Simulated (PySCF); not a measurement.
Intended: thallium atom (Tl), doublet (core potentials on Tl), HF/def2-SVP (PySCF).

Input for PySCF:
```python
from pyscf import gto, scf

mol = gto.Mole()
mol.atom = '''
    Tl    0.000000    0.000000    0.000000
'''
mol.basis = 'def2-svp'
mol.ecp = {'Tl': 'def2-svp'}
mol.charge = 0
mol.spin = 1
mol.verbose = 3
mol.build()

mf = scf.UHF(mol)
mf.max_cycle = 3
mf.kernel()
```

It wrote (shortened):

```
SCF not converged.
SCF energy = -171.512874510549 after 3 cycles  <S^2> = 0.75595344  2S+1 = 2.0059446
```

### Question
Why isn't this the intended calculation, and what should change?

### Answer
max_cycle is too small for the SCF. The run doesn't converge: `SCF not converged.`. Mend: leave the default of 50.
```diff
 mf = scf.UHF(mol)
-mf.max_cycle = 3
 mf.kernel()
```
The mended run converges to -171.51340 Eh.
